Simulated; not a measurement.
All-electron atom: the americium ion Am41+ in [Kr] 4d10 4f8. All-electron calculation, Dirac Kohn-Sham, PBE, spin-unpolarised, spherical densities, point nucleus; open shells are shared between the two j in proportion to 2j + 1. Program: a radial shooting solver on a logarithmic mesh with Libxc functionals.

Unscreened Slater integrals over Kohn-Sham orbitals (cm^-1). Large and small components are both included.

| integral | value |
|---|---|
| F0(4f7/2,4f7/2) | 656470 |
| F2(4f7/2,4f7/2) | 349450 |
| F4(4f7/2,4f7/2) | 228490 |
| F6(4f7/2,4f7/2) | 167320 |
| F0(4f7/2,4f5/2) | 660760 |
| F2(4f7/2,4f5/2) | 351020 |
| F4(4f7/2,4f5/2) | 229350 |
| G2(4f7/2,4f5/2) | 346990 |
| G4(4f7/2,4f5/2) | 226830 |
| G6(4f7/2,4f5/2) | 166090 |
| F0(4f7/2,4d5/2) | 626000 |
| F2(4f7/2,4d5/2) | 311710 |
| F4(4f7/2,4d5/2) | 202270 |
| G1(4f7/2,4d5/2) | 320090 |
| G3(4f7/2,4d5/2) | 220500 |
| G5(4f7/2,4d5/2) | 161890 |
| F0(4f7/2,4d3/2) | 635680 |
| F2(4f7/2,4d3/2) | 318340 |
| G3(4f7/2,4d3/2) | 227530 |
| G5(4f7/2,4d3/2) | 166460 |
| F0(4f5/2,4f5/2) | 665180 |
| F2(4f5/2,4f5/2) | 352750 |
| F4(4f5/2,4f5/2) | 230330 |
| F0(4f5/2,4d5/2) | 629620 |
| F2(4f5/2,4d5/2) | 311610 |
| F4(4f5/2,4d5/2) | 201580 |
| G1(4f5/2,4d5/2) | 316220 |
| G3(4f5/2,4d5/2) | 217940 |
| G5(4f5/2,4d5/2) | 160030 |
| F0(4f5/2,4d3/2) | 639510 |
| F2(4f5/2,4d3/2) | 318470 |
| G1(4f5/2,4d3/2) | 333290 |
| G3(4f5/2,4d3/2) | 227840 |
| F0(4d5/2,4d5/2) | 609630 |
| F2(4d5/2,4d5/2) | 310450 |
| F4(4d5/2,4d5/2) | 210820 |
| F0(4d5/2,4d3/2) | 618110 |
| F2(4d5/2,4d3/2) | 313710 |
| G2(4d5/2,4d3/2) | 311010 |
| G4(4d5/2,4d3/2) | 211300 |
| F0(4d3/2,4d3/2) | 627120 |
| F2(4d3/2,4d3/2) | 317880 |

Run time: the calculation behind this needed 0.14 s (wall time) on one thread (processor not recorded).
